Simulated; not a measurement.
Question: All-electron atom: Pu XXXI in [Kr] 4d10 4f14 5s2 5p2 (the NIST ground configuration). Calculated with a radial shooting solver on a logarithmic mesh with Libxc functionals: Dirac Kohn-Sham, PBE, spin-unpolarised, spherical densities, finite nucleus; open shells fill j = l - 1/2 first; Fermi nuclear charge, rms radius 5.8948 fm.

Spin-orbit splittings of the eigenvalues, e(l+1/2) - e(l-1/2), with zeta = 2 splitting/(2l+1) and mean radii in bohr:

shell  occ.  splitting (eV)  zeta (eV)  <r> j=l-1/2  <r> j=l+1/2
2p        6               ?          ?      0.04412      0.05461
3p        6           990.8      660.5       0.1334       0.1522
3d       10           199.1      79.66       0.1310       0.1365
4p        6           266.1      177.4       0.3044       0.3399
4d       10           49.37      19.75       0.3341       0.3443
4f       14           13.50      3.858       0.3269       0.3316
5p        2           82.93      55.28       0.6058       0.6588

Estimate the 2p splitting.

Answer: 4264 eV (zeta = 2842 eV).

Cost: the run behind this took 0.14 s on one thread (processor not recorded).
